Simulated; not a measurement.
Coupled-cluster diagnostics for the cluster Pb2O (the lowest singlet isomer of a short search).

Geometry of the singlet (PBE0-D4/def2-TZVP):

```xyz
3

Pb    1.475    0.517    0.121
Pb   -1.103   -0.389   -1.044
O    -0.372   -0.128    0.923
```

In the def2 sets Pb takes a core potential; there is no spin–orbit coupling. Correlated methods freeze 9 core orbitals; core or outer-core shells of Pb are correlated, in sets that lack core-valence functions. In CCSD on the charge 0 triplet the largest single amplitude is 0.23, so its Hartree–Fock determinant may place the open shell otherwise than the density functionals do. At PBE0-D4/def2-TZVP a broken-symmetry singlet of charge 0 lies 0.26 eV below the triplet, each at its own geometry. At PBE0-D4/def2-TZVP a broken-symmetry singlet of charge 0 lies 2.76 eV below the quintet, each at its own geometry. The structure comes from a short search, and lower isomers may exist.

Geometry of the charge 0 triplet (PBE0-D4/def2-TZVP):

```
atom    x (Å)    y (Å)    z (Å)
 Pb1  -1.4209  -0.6401  -0.2246
 Pb2   1.0888   0.9163  -0.6737
  O3   0.3321  -0.2762   0.8983
```

Geometry of the charge 0 quintet (PBE0-D4/def2-TZVP):

Cartesian coordinates in Å:
```
Pb 0.649 -1.008 -1.247
Pb -1.460 0.799 0.473
O 0.811 0.210 0.774
```

(1) Estimate the CCSD(T) correlation energy, the shares of MP2 and (T), T1 and the reference's ⟨S²⟩ for: charge 0, singlet, own geometry in def2-TZVPP; charge 0, triplet, own geometry in def2-TZVPP; charge 0, quintet, own geometry in def2-TZVPP; charge 1, doublet, vertical in def2-TZVPP; and the rough time on 4 threads of Arm Neoverse V2 on a shared host.

## Answers

(1) 
| state | basis | correlation (eV) | MP2 share (%) | (T) share (%) | T1 | ⟨S²⟩ (pure) | wall time | remarks |
| --- | --- | --- | --- | --- | --- | --- | --- | --- |
| charge 0, singlet, own geometry | def2-TZVPP | -27.452 | 103.8 | 3.8 | 0.025 | 0.00 (0.00) | 8.5 s | large T1 (0.025), restricted SCF unstable |
| charge 0, triplet, own geometry | def2-TZVPP | -26.900 | 103.4 | 3.6 | 0.038 | 2.04 (2.00) | 27 s | – |
| charge 0, quintet, own geometry | def2-TZVPP | -24.759 | 102.1 | 2.6 | 0.017 | 6.05 (6.00) | 12 s | – |
| charge 1, doublet, vertical | def2-TZVPP | -26.532 | 104.1 | 3.5 | 0.026 | 0.77 (0.75) | 13 s | – |
Customary marks for T1 are 0.02 (closed shells), 0.045 (open shells) and about 0.05 (3d metals). T1 exceeds 0.02 in 3 of 4 rows and 0.045 in 0; the higher it lies, the less the single-reference result can be trusted.
